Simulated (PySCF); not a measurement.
Atoms are numbered as in `[CH3:1][c:2]1[cH:3][p:4][cH:5][p:6][c:7]1[CH3:8]`. Each H is labelled by its parent atom.

Theory: PBE0/pcSseg-1 with gauge-including orbitals, coordinates at the GFN2-xTB level, in PySCF (non-relativistic Hamiltonian, in vacuum, one averaged value for each set of equivalent atoms, one conformer).

References, each an isolated molecule treated in the same way: ¹³C (σ = 186.93 ppm) vs TMS.

Problem. Do the ¹³C shifts follow the atomic charges (in e)? Tabulate both.

Solution. 
| atoms | hybridisation | δ (ppm) | σ para (ppm) | Hirshfeld | IAO | Mulliken | ESP-fitted |
| --- | --- | --- | --- | --- | --- | --- | --- |
| C5 | sp2 | 194.2 | -275 | -0.18 | -0.64 | -0.69 | +0.01 |
| C7 | sp2 | 175.8 | -253 | -0.04 | -0.21 | -0.54 | +0.40 |
| C3 | sp2 | 164.5 | -237 | -0.11 | -0.39 | -0.33 | +0.02 |
| C2 | sp2 | 147.3 | -218 | +0.02 | +0.04 | -0.19 | -0.11 |
| C1 | sp3 | 29.4 | -91 | -0.11 | -0.42 | -0.14 | -0.57 |
| C8 | sp3 | 28.7 | -89 | -0.12 | -0.42 | -0.17 | -0.49 |

Correlation coefficients of δ with charge over these carbons: Hirshfeld +0.12, IAO +0.10, Mulliken -0.80, ESP-fitted +0.89; with the paramagnetic shielding -1.00. Among the 4 sp2 carbons alone: Hirshfeld -0.84, IAO -0.88, Mulliken -0.99, ESP-fitted +0.37. With so few points, grouped by hybridisation, these coefficients are fragile. Charge is one influence among several: hybridisation and low-lying excitations act through the paramagnetic term.

Shifts are as computed. Against solution values, carbons near 30 ppm lie about +3 ppm off and those near 130 ppm about +5 ppm. Of 1211 compounds with measured shifts, 218 miss one by over three times the rms of a fit or turn the order of signals round; such compounds aren't used in these exercises.

Timing: the PBE0/pcSseg-1 NMR shielding run behind this (16 atoms in its input) took 1.8 min of wall time on one thread (processor not recorded).
